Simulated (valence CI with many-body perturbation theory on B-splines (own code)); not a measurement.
**Pa LXXVIII: electric-dipole lines**

Method: valence CI with perturbative core correlation (CI+MBPT): four valence electrons over a frozen Dirac-Fock core [Ne], a basis of 11 s, 11 p, 9 d, 7 f, 5 g, 2 h, 1 i functions for each j, with the one-electron correlation potential Σ1, the two-electron term Σ2, the three-electron term Σ3, Breit, model QED; selected CI, second order for the rest (own B-spline code, finite nucleus).

No measured spectrum was set against this ion. As an estimate, large intervals hold to a few tenths of a per cent, small ones and those within an open d or f shell to about a per cent.

Lines 1 to 50 of 275 in falling wavelength, among levels below 2866.4 eV, chosen from the strongest by gf and those to the six lowest levels. Wavelengths and rates use the calculated energies. Electric multipoles are in the length gauge, E1 and E2 with the static RPA response of the core. Weak lines are less certain than strong ones. Lines between different terms over intervals too small for the method are left out, as are lines whose strength nearly cancels. The highest levels of a list are the least certain.

Levels are named by their leading jj configuration (3d3/2^4 stands for four electrons in 3d with j = 3/2), which in mixed levels can hold well under half, so a name can repeat and another be missing. Letters in brackets count levels of one name in rising energy.

```tsv
λ vac (Å)	Upper	Lower	A (s⁻¹)	S (a.u.)
71.27	(3s 3p1/2 3d3/2^2) J=3	(3s^2 3d3/2^2) J=2	9.17e+09	1.15e-02
64.47	(3s 3p1/2^2 3d3/2) J=2	(3s^2 3p1/2 3d3/2) J=1	1.24e+10	8.22e-03
61.77	(3s 3p1/2 3p3/2 3d3/2) J=4	(3s^2 3p3/2 3d3/2) J=3	1.84e+10	1.93e-02
60.03	(3p1/2^2 3p3/2 3d3/2) J=3	(3s 3p1/2 3p3/2 3d3/2) J=2 [d]	1.33e+10	9.94e-03
57.31	(3s 3p1/2 3p3/2 3d5/2) J=4 [b]	(3s^2 3p3/2 3d5/2) J=3	1.20e+10	1.00e-02
54.87	(3s 3p1/2 3d3/2^2) J=2 [c]	(3s^2 3d3/2^2) J=2	2.05e+10	8.35e-03
54.52	(3s 3p1/2 3p3/2 3d5/2) J=5	(3s^2 3p3/2 3d5/2) J=4	3.75e+10	3.30e-02
54.22	(3s 3p1/2 3p3/2 3d3/2) J=1 [c]	(3s^2 3p3/2 3d3/2) J=1	2.49e+10	5.88e-03
54.16	(3s 3p1/2^2 3p3/2) J=2	(3s^2 3p1/2 3p3/2) J=2	2.32e+10	9.11e-03
54.08	(3s 3p1/2 3p3/2^2) J=3	(3s^2 3p3/2^2) J=2	2.81e+10	1.53e-02
53.21	(3s 3p1/2 3p3/2 3d3/2) J=3 [a]	(3s 3p1/2 3p3/2^2) J=2 [b]	1.01e+10	5.28e-03
53.17	(3s 3p1/2 3p3/2 3d5/2) J=4 [c]	(3s^2 3p3/2 3d5/2) J=3	2.57e+10	1.72e-02
52.38	(3s 3p1/2 3p3/2 3d5/2) J=3 [b]	(3s^2 3p3/2 3d5/2) J=2	3.47e+10	1.72e-02
52.19	(3s 3p1/2^2 3d5/2) J=3	(3s^2 3p1/2 3d5/2) J=3	3.17e+10	1.56e-02
52.06	(3s 3p1/2 3p3/2 3d5/2) J=1 [c]	(3s^2 3p3/2 3d5/2) J=1	3.60e+10	7.51e-03
51.94	(3s 3p1/2 3p3/2 3d5/2) J=2 [c]	(3s^2 3p3/2 3d5/2) J=1	2.32e+10	8.03e-03
51.87	(3s 3p1/2 3p3/2 3d3/2) J=3 [c]	(3s^2 3p3/2 3d3/2) J=3	3.90e+10	1.88e-02
51.60	(3s 3p1/2^2 3p3/2) J=2	(3s^2 3p1/2 3p3/2) J=1	2.97e+10	1.01e-02
51.57	(3s 3p1/2^2 3d5/2) J=3	(3s^2 3p1/2 3d5/2) J=2	5.05e+10	2.40e-02
51.34	(3p1/2^2 3p3/2 3d3/2) J=3	(3s 3p1/2 3p3/2 3d3/2) J=3 [c]	3.09e+10	1.44e-02
51.17	(3p1/2^2 3p3/2 3d3/2) J=1	(3s 3p1/2 3p3/2 3d3/2) J=1 [c]	3.96e+10	7.85e-03
50.32	(3s 3p1/2^2 3d3/2) J=1	(3s^2 3p1/2 3d3/2) J=2	6.36e+10	1.20e-02
50.26	(3s 3p1/2 3p3/2 3d5/2) J=2 [b]	(3s^2 3p3/2 3d5/2) J=2	3.28e+10	1.03e-02
50.24	(3p1/2^2 3p3/2^2) J=2	(3s 3p1/2 3p3/2^2) J=1 [a]	2.33e+10	7.27e-03
49.59	(3p1/2^2 3p3/2^2) J=2	(3s 3p1/2 3p3/2^2) J=2 [b]	3.07e+10	9.25e-03
49.17	(3s 3p1/2 3p3/2 3d5/2) J=2 [d]	(3s^2 3p3/2 3d5/2) J=1	2.90e+10	8.49e-03
49.09	(3s 3p1/2 3d3/2^2) J=2 [b]	(3s 3p1/2 3p3/2 3d3/2) J=3 [b]	2.33e+10	6.81e-03
48.94	(3s 3p1/2 3p3/2 3d5/2) J=2 [c]	(3s^2 3p3/2 3d5/2) J=3	3.26e+10	9.43e-03
48.89	(3s 3p1/2 3p3/2 3d5/2) J=3 [d]	(3s^2 3p3/2 3d5/2) J=3	4.03e+10	1.63e-02
48.43	(3s 3p1/2 3p3/2 3d5/2) J=4 [b]	(3s^2 3p3/2 3d5/2) J=4	1.74e+10	8.77e-03
48.39	(3s 3p1/2^2 3d5/2) J=2	(3s^2 3p1/2 3d5/2) J=3	7.12e+10	1.99e-02
48.34	(3s 3p1/2^2 3d3/2) J=2	(3s^2 3p1/2 3d3/2) J=2	5.16e+10	1.44e-02
48.00	(3s 3p1/2 3p3/2^2) J=2 [b]	(3s^2 3p3/2^2) J=2	4.62e+10	1.26e-02
47.87	(3s 3p1/2^2 3d5/2) J=2	(3s^2 3p1/2 3d5/2) J=2	1.81e+10	4.90e-03
47.80	(3s 3p1/2 3d3/2^2) J=3	(3s 3p1/2 3p3/2 3d3/2) J=2 [c]	1.53e+10	5.79e-03
47.64	(3s 3p1/2^2 3p3/2) J=1	(3s^2 3p1/2 3p3/2) J=2	7.26e+10	1.16e-02
47.53	(3s 3p1/2^2 3d3/2) J=1	(3s 3p1/2^2 3p3/2) J=1	2.62e+10	4.17e-03
47.42	(3s 3p1/2 3p3/2^2) J=1 [a]	(3s^2 3p3/2^2) J=2	3.79e+10	5.99e-03
47.25	(3s 3p1/2 3d3/2^2) J=3	(3s 3p1/2 3p3/2 3d3/2) J=3 [c]	2.34e+10	8.51e-03
46.99	(3s 3p1/2 3d3/2^2) J=2 [b]	(3s 3p1/2 3p3/2 3d3/2) J=2 [b]	4.43e+10	1.13e-02
46.95	(3s 3p1/2 3p3/2 3d3/2) J=1 [d]	(3s^2 3p3/2 3d3/2) J=2	3.46e+10	5.30e-03
46.70	(3p1/2^2 3p3/2 3d3/2) J=1	(3s 3p1/2 3p3/2 3d3/2) J=2 [b]	3.24e+10	4.88e-03
46.50	(3s 3p1/2 3d3/2^2) J=1 [a]	(3s 3p1/2 3p3/2 3d3/2) J=2 [d]	3.49e+10	5.19e-03
46.48	(3s 3p1/2 3p3/2 3d5/2) J=2 [d]	(3s^2 3p3/2 3d5/2) J=3	2.43e+10	6.02e-03
46.45	(3p1/2^2 3p3/2^2) J=0	(3s 3p1/2 3p3/2^2) J=1 [a]	1.41e+11	6.98e-03
46.25	(3p1/2^2 3p3/2 3d3/2) J=1	(3p1/2^2 3p3/2^2) J=0	3.32e+10	4.87e-03
46.03	(3s 3p1/2 3p3/2 3d5/2) J=3 [c]	(3s^2 3p3/2 3d5/2) J=4	5.72e+10	1.93e-02
45.84	(3s 3p1/2 3p3/2 3d3/2) J=2 [a]	(3s 3p1/2 3p3/2^2) J=2 [a]	1.93e+10	4.58e-03
45.76	(3s 3p1/2^2 3d3/2) J=2	(3s 3p1/2^2 3p3/2) J=1	1.71e+10	4.05e-03
45.64	(3s 3p1/2^2 3p3/2) J=1	(3s^2 3p1/2 3p3/2) J=1	2.82e+10	3.97e-03
```

Time and hardware: the calculation behind this needed 3.7 min (wall time) on one thread of Arm Neoverse V1. The host was shared with other jobs, which can slow a run.
